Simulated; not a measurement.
Cd, configuration [Kr] 4d9 5s2 5p1 (not the ground configuration).

Calculated with a radial shooting solver on a logarithmic mesh with Libxc functionals: non-relativistic Kohn-Sham, PBE, spin-polarised, spherical densities, point nucleus; open shells are filled with parallel spins first (spin-orbit coupling, left out, can overturn this in heavy ions); relativity is left out, which matters for an element this heavy.

Energy parts (hartree):
| part | energy |
|---|---|
| total | -5466.56785 |
| kinetic | 5464.32434 |
| electron-nucleus | -13002.82322 |
| Hartree | 2222.32821 |
| exchange-correlation | -150.39717 |

Orbitals (lengths in bohr, moments of r in powers of bohr; <r^-3> diverges for s and p1/2):
| orbital | occ. | eigenvalue (hartree) | <r^2> | <r^-3> |
|---|---|---|---|---|
| 1s up | 1 | -942.8395 | 0.001345 | - |
| 1s down | 1 | -942.8390 | 0.001345 | - |
| 2s up | 1 | -137.2284 | 0.02216 | - |
| 2s down | 1 | -137.2199 | 0.02216 | - |
| 2p up | 3 | -127.9464 | 0.01673 | 3555 |
| 2p down | 3 | -127.9400 | 0.01673 | 3555 |
| 3s up | 1 | -25.68323 | 0.1574 | - |
| 3s down | 1 | -25.67904 | 0.1573 | - |
| 3p up | 3 | -21.91410 | 0.1526 | 633.0 |
| 3p down | 3 | -21.90920 | 0.1525 | 632.9 |
| 3d up | 5 | -14.94145 | 0.1330 | 99.52 |
| 3d down | 5 | -14.93397 | 0.1330 | 99.51 |
| 4s up | 1 | -3.85805 | 0.9292 | - |
| 4s down | 1 | -3.82720 | 0.9290 | - |
| 4p up | 3 | -2.64551 | 1.069 | 108.4 |
| 4p down | 3 | -2.61448 | 1.069 | 108.4 |
| 4d up | 5 | -0.68565 | 1.789 | 10.97 |
| 4d down | 4 | -0.65506 | 1.792 | 10.96 |
| 5s up | 1 | -0.28628 | 8.831 | - |
| 5s down | 1 | -0.25810 | 8.912 | - |
| 5p up | 1 | -0.10581 | 16.47 | 5.327 |
| 5p down | 0 | -0.07949 | 17.23 | 5.143 |

The highest occupied level is 5p up at -2.879 eV. Summed over all electrons, <r^2> = 61.31 bohr^2, which gives a Langevin (diamagnetic) susceptibility term of -48.6 x 10^-6 cm^3/mol. The electron density at the nucleus is 7.769e+04 e/bohr^3. Virial ratio -V/T = 2.00041.

Run time: the run behind this took 0.26 s of wall time on one thread (processor not recorded).
